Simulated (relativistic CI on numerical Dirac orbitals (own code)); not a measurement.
Line list: Electric-dipole lines, No⁶⁵⁺

Computed by Dirac-Coulomb-Breit CI, KLI orbitals optimised for each configuration, QED by a radiative potential, unscaled Slater integrals (own radial code, finite nucleus).

Configurations in the expansion (outside the closed core [Ar] 3d10): 4s2.4p6.4d, 4s2.4p6.4f, 4s2.4p5.4d2, 4s2.4p5.4d.4f, 4s.4p6.4d2, 4s.4p6.4d.4f, 4s2.4p6.5s, 4s2.4p6.5p, 4s2.4p6.5d, 4s2.4p5.4d.5s, 4p6.4d2.4f, 4s2.4p6.5f, 4s.4p6.4f.5s, 4s2.4p5.4d.5p, 4s2.4p6.5g, 4s2.4p5.4d.5d, 4s.4p6.4d.5s, 4p6.4d3, 4p5.4d4, 4p5.4d3.4f, 4p6.4d.4f2, 4p6.4f3, 4p5.4d2.4f2, 4p5.4d.4f3, 4p6.4f2.5s, 4s.4p6.4f2, 4s.4p5.4f3, 4s.4p6.4f.5p, 4s.4p5.4f2.5p, 4p6.4f2.5p. Double excitations out of closed p, d and f shells are left out; levels of such configurations are missing from the list, as are those of other unlisted configurations, and high levels can miss mixing partners. These lack a partner that the ground configuration has and come out too high: 4s2.4p5.4d.5s, 4s2.4p5.4d.5p, 4s2.4p5.4d.5d, 4s2.4p6.5d, 4s2.4p6.5f.

```
λ vac (Å)                      Lower                        Upper   A (s⁻¹)  E lower (10³ cm⁻¹)  E upper (10³ cm⁻¹)
   5.9569      4s2.4p6.4d 2D_3/2 [1]  4s2.4p5.4d.5d 2F°_5/2 [326]  5.81e+13                 0.0             16787.2
   5.9571      4s2.4p6.4d 2D_5/2 [2]  4s2.4p5.4d.5d 2F°_7/2 [369]  4.38e+13               828.5             17615.1
   5.9576      4s2.4p6.4d 2D_5/2 [2]  4s2.4p5.4d.5d 2P°_3/2 [368]  6.39e+13               828.5             17613.8
   5.9736      4s2.4p6.4d 2D_5/2 [2]  4s2.4p5.4d.5d 2D°_5/2 [364]  3.98e+13               828.5             17568.7
   6.3448      4s2.4p6.4d 2D_3/2 [1]     4s2.4p6.5f 2F°_5/2 [289]  5.67e+13                 0.0             15761.0
   6.6405      4s2.4p6.4d 2D_5/2 [2]     4s2.4p6.5f 2F°_7/2 [290]  6.47e+13               828.5             15887.7
   7.5655    4s2.4p6.4f 2F°_7/2 [24]      4s2.4p6.5g 2G_9/2 [329]  9.70e+13              3579.7             16797.7
   7.5716    4s2.4p6.4f 2F°_5/2 [23]      4s2.4p6.5g 2G_7/2 [320]  6.89e+13              3539.0             16746.2
   7.8674      4s2.4p6.4d 2D_5/2 [2]  4s2.4p5.4d.5s 2D°_5/2 [240]  2.26e+13               828.5             13539.3
   7.8971      4s2.4p6.4d 2D_3/2 [1]  4s2.4p5.4d.5s 2F°_5/2 [221]  2.19e+13                 0.0             12662.9
   7.9268      4s2.4p6.4d 2D_5/2 [2]  4s2.4p5.4d.5s 2F°_7/2 [236]  2.22e+13               828.5             13443.9
   14.827      4s2.4p6.4d 2D_3/2 [1]    4s2.4p5.4d2 2D°_3/2 [104]  3.02e+13                 0.0              6744.3
   14.912      4s2.4p6.4d 2D_5/2 [2]    4s2.4p5.4d2 2P°_3/2 [118]  1.94e+13               828.5              7534.4
   14.939    4s2.4p6.4f 2F°_7/2 [24]   4s2.4p5.4d.4f 2G_9/2 [154]  1.37e+13              3579.7             10273.8
   14.960      4s2.4p6.4d 2D_5/2 [2]    4s2.4p5.4d2 2F°_7/2 [117]  1.92e+13               828.5              7513.1
   15.013      4s2.4p6.4d 2D_5/2 [2]    4s2.4p5.4d2 2D°_5/2 [116]  2.00e+13               828.5              7489.4
   15.516      4s2.4p6.4d 2D_3/2 [1]     4s2.4p5.4d2 4G°_5/2 [79]  5.11e+12                 0.0              6445.0
   16.623  4s2.4p5.4d2 2H°_11/2 [13]      4s.4p6.4d2 2G_9/2 [130]  1.08e+13              2978.0              8993.7
   16.634    4s2.4p5.4d2 2G°_7/2 [6]      4s.4p6.4d2 4F_5/2 [124]  1.24e+13              2155.0              8166.8
   16.709    4s2.4p5.4d2 4G°_9/2 [9]      4s.4p6.4d2 4F_7/2 [127]  1.08e+13              2919.4              8904.1
   16.722  4s2.4p5.4d2 4G°_11/2 [25]      4s.4p6.4d2 4F_9/2 [136]  1.05e+13              3742.7              9722.7
   28.256      4s2.4p6.4d 2D_3/2 [1]      4s2.4p6.4f 2F°_5/2 [23]  5.50e+12                 0.0              3539.0
   29.023    4s2.4p5.4d2 4F°_5/2 [5]    4s2.4p5.4d.4f 4G_7/2 [45]  1.94e+12              2143.2              5588.7
   29.251    4s2.4p5.4d2 2G°_7/2 [6]    4s2.4p5.4d.4f 2H_9/2 [44]  2.46e+12              2155.0              5573.7
   29.617  4s2.4p5.4d2 2H°_11/2 [13]   4s2.4p5.4d.4f 2I_13/2 [73]  2.09e+12              2978.0              6354.5
   30.200      4s2.4p6.4d 2D_5/2 [2]     4s2.4p5.4d2 2D°_5/2 [33]  4.65e+12               828.5              4139.8
   30.438      4s2.4p6.4d 2D_5/2 [2]     4s2.4p5.4d2 2P°_3/2 [32]  3.45e+12               828.5              4113.9
   30.806      4s2.4p6.4d 2D_3/2 [1]     4s2.4p5.4d2 2D°_3/2 [21]  3.31e+12                 0.0              3246.1
   31.360      4s2.4p6.4d 2D_5/2 [2]     4s2.4p5.4d2 2F°_7/2 [31]  2.43e+12               828.5              4017.3
   32.071    4s2.4p6.4f 2F°_5/2 [23]    4s2.4p5.4d.4f 2G_7/2 [95]  4.11e+12              3539.0              6657.1
```

Terms are leading LS components. Brackets give the number of a level in order of energy, since labels repeat. The list gives strong lines, with weight on those to low levels, without lines whose two gauges differ by over a factor of 2.5, among the lowest 400 of 8280 levels, so that lines to higher ones, which can be the strongest, are missing. Levels whose partners in the same complex of configurations lie outside the list can be far off, and so can their lines. Rates are taken at the computed energies, electric ones in the length gauge.

At this charge energies of transitions that change n are usually good to better than 1 %, and those within a shell (Δn = 0) to a few per cent.

LS names give the leading component of a level, which can be under half, so a name can repeat, a term be missing and a line seem to break the LS rules.

Run time: the calculation behind this took 12 s on one thread of Arm Neoverse V2. The host was shared with other jobs.
